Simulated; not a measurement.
One elementary step

Start structure (CH$_{6}$BrNSi, singlet), relaxed at PBE0-D4/def2-TZVP:

```
10
angstrom
Si 0.3473 0.4857 0.1998
Br 2.5670 0.0999 0.1237
N -0.3231 0.9456 -1.3001
H -0.4085 0.2642 -2.0384
H 0.1981 1.6320 1.1244
C -0.4470 -1.0778 0.8007
H -0.1078 1.8540 -1.6801
H -0.0139 -1.3852 1.7542
H -0.2902 -1.8887 0.0851
H -1.5217 -0.9298 0.9306
```

The step: CH₆BrNSi ([CH3][SiH]([NH2])[Br]) → CH₆NSi ([CH3][SiH][NH2]) + Br; bonds broken: Si1–Br2. Basis: def2-TZVPP and def2-QZVPP; cores frozen in the correlated methods. Filled d shells of the heavier atoms are correlated. The def2 sets are not built for correlating such inner shells, so the correlated values are less sure here. Extrapolation: Hartree–Fock as exp(−7.88 √X), correlation as X^−2.97. Energies below are by CCSD(T) at an estimated basis limit (MP2 extrapolated from triple and quadruple zeta, plus CCSD(T) − MP2 in triple zeta).

(1) What are the electronic barrier and the energy of the step, from the start structure to the end structure? (To be estimated.)

The T1 diagnostic stays at or below 0.013.

Results:

(1) Computed: Barrier 62.55 kcal/mol; step energy 62.68 kcal/mol (uphill); reverse barrier, their difference, -0.14 kcal/mol. Barrier and step energy count from the start structure, the reverse barrier from the end structure.

The saddle point: One imaginary mode of 83i cm⁻¹.
```json
{"pair": "Si1–Br2", "start (Å)": "2.25", "saddle (Å)": "3.54", "end (Å)": "3.76"}
```

Zero-point energy (harmonic, PBE0-D4): ZPE is 45.96 kcal/mol at the start and 44.23 kcal/mol at the saddle, so the barrier goes from 62.55 to 60.80 kcal/mol.

Labels in which every atom is bracketed show which atoms are joined, not bond orders.

For scale, one of the runs: CCSD(T)/def2-TZVPP, 236 basis functions, launched by `dft run in.yaml --threads 8 --pin off --events-out ev --progress --plain --max-ram 19148MiB`. The run took 77 s on 8 CPU threads of an Arm Neoverse V1 (shared host), with 4.3 GiB of host memory at its peak.
